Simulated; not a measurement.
`N#[C][AlH][Cl]` + `[AlH2][CH2]Cl` → `N#[C][Al]([Cl])[Cl]` + `[CH3][AlH2]`  (redistribution)

Gas-phase electronic energies from the program, PBE0-D4/def2-TZVP geometries. CCSD(T)/CBS adds triple-zeta CCSD(T) − MP2 to the extrapolated MP2 energy (def2 sets, frozen cores). This one scheme is used for every species. DFT in def2-TZVPP. B3LYP here is the variant with VWN-RPA as its local correlation; programs differ in this.

**Question.** Is it downhill or uphill in electronic energy at CCSD(T)/CBS, and by how much? (An estimate is asked.)

**Answer.** The calculation gave: Downhill: ΔE = -55.6 kcal/mol.

**Question.** What do these levels give: PBE-D4, BLYP-D4, r2SCAN-D4, r2SCANh-D4, ωB97X-V, BLYP, r2SCAN, B3LYP, RPA@PBE/def2-TZVPP, HF/def2-SVP, CCSD(T)/def2-SVP, CCSD(T)/def2-TZVPP? (An estimate is asked.)

**Answer.** The calculation gave: PBE-D4 -53.6, BLYP-D4 -53.4, r2SCAN-D4 -57.0, r2SCANh-D4 -57.1, ωB97X-V -54.4, BLYP -53.3, r2SCAN -57.0, B3LYP -54.5, RPA@PBE/def2-TZVPP -52.8, HF/def2-SVP -57.6, CCSD(T)/def2-SVP -57.0, CCSD(T)/def2-TZVPP -55.6 kcal/mol.

Largest T1 diagnostic among the species: 0.012.

Leaving LDA and LC-ωPBE aside and taking each functional with its dispersion term where it has one, the values, not all of them listed here, spread over 4.2 kcal/mol, from r2SCAN0-D4 to revPBE-D4. At CCSD(T), def2-SVP lies −1.4 kcal/mol from the extrapolated value and def2-TZVPP −0.1 kcal/mol.

Wall-clock times of runs on species here (5 to 7 atoms): CCSD(T)/def2-SVP single point (4 runs), 0.55 to 1.4 s each; PBE0-D4/def2-TZVPP single point (4 runs), 1.2 to 2.7 s each; r2SCANh-D4/def2-TZVPP single point (4 runs), 2 to 4.8 s each; PBE0-D4/def2-TZVP vibrational analysis (4 runs), 35 to 61 s each. They ran on 2 threads of AMD EPYC 7R13 or Arm Neoverse V1 (where recorded). Some hosts were shared with other jobs. The program was a development build.
